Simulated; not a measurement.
Reactions of `CN=CN[SiH3]`.

Calculated with an electronic-structure code (gas phase, PBE0-D4/def2-TZVP geometries, no zero-point term in ΔE). CCSD(T)/CBS is the MP2 limit (def2-TZVPP, def2-QZVPP) plus CCSD(T) − MP2 in def2-TZVPP, frozen cores. This one scheme is used for every species. Double bonds are as drawn, so ΔE can hold a change between cis and trans. Functionals use def2-TZVPP. For Br, Ga, Ge outer-core shells are correlated without core-valence functions, which leaves a few kJ/mol of doubt a bond. Scalar relativity is left out up to krypton. Each species was taken in one conformer, which may not be the lowest.

| reaction | CCSD(T)/CBS(def2) (kJ/mol) |
| --- | --- |
| `C/N=C/N[SiH3]` + `[OH][Ga]([OH])[Br]` → `[OH][Ga]([Br])[O][SiH3]` + `C/N=C\N` | ? |
| `C/N=C/N[SiH3]` + H₂ → `C=NC` + `N[SiH3]` | -14 |
| `C/N=C/N[SiH3]` + `[OH][GeH]([F])[SH]` → `[OH][GeH]([F])[S][SiH3]` + `C/N=C\N` | ? |
| `C/N=C/N[SiH3]` + `N[SiH2]O[SiH3]` → `[SiH3]N[SiH2]O[SiH3]` + `C/N=C\N` | 7 |
| `C/N=C/N[SiH3]` + `C=[CH][GeH3]` → `C=[CH][GeH2][SiH3]` + `C/N=C\N` | 45 |
| `C/N=C/N[SiH3]` + H₂S → `C/N=C/S` + `N[SiH3]` | 32 |
| `C/N=C/N[SiH3]` + `[OH][Al]([Cl])[Cl]` → `[SiH3][O][Al]([Cl])[Cl]` + `C/N=C\N` | -44 |
| `C/N=C/N[SiH3]` + `O[Si](O)(F)Cl` → `O[Si](F)(Cl)O[SiH3]` + `C/N=C\N` | -40 |

Question: Fill in the missing values. (Estimate.)

Answer: the program gave: `C/N=C/N[SiH3]` + `[OH][Ga]([OH])[Br]` → `[OH][Ga]([Br])[O][SiH3]` + `C/N=C\N`: -35.5 kJ/mol; `C/N=C/N[SiH3]` + `[OH][GeH]([F])[SH]` → `[OH][GeH]([F])[S][SiH3]` + `C/N=C\N`: +0.3 kJ/mol.

Largest T1 diagnostic: 0.013, for `C/N=C/N[SiH3]`.

Wall times of runs on species here (2 to 14 atoms): PBE0-D4/def2-TZVPP single point (19 runs), 0.05 to 8.5 s each on 2 to 4 threads, plus one NVIDIA H100 GPU for 2 of the runs; PBE0-D4/def2-TZVP vibrational analysis (13 runs), 0.15 s to 2.4 min each on 2 to 4 threads, plus one NVIDIA H100 GPU for 2 of the runs. They ran on various AMD EPYC, Arm Neoverse and Intel Xeon processors (where recorded). Some hosts and some GPUs were shared, and the program was a development build.
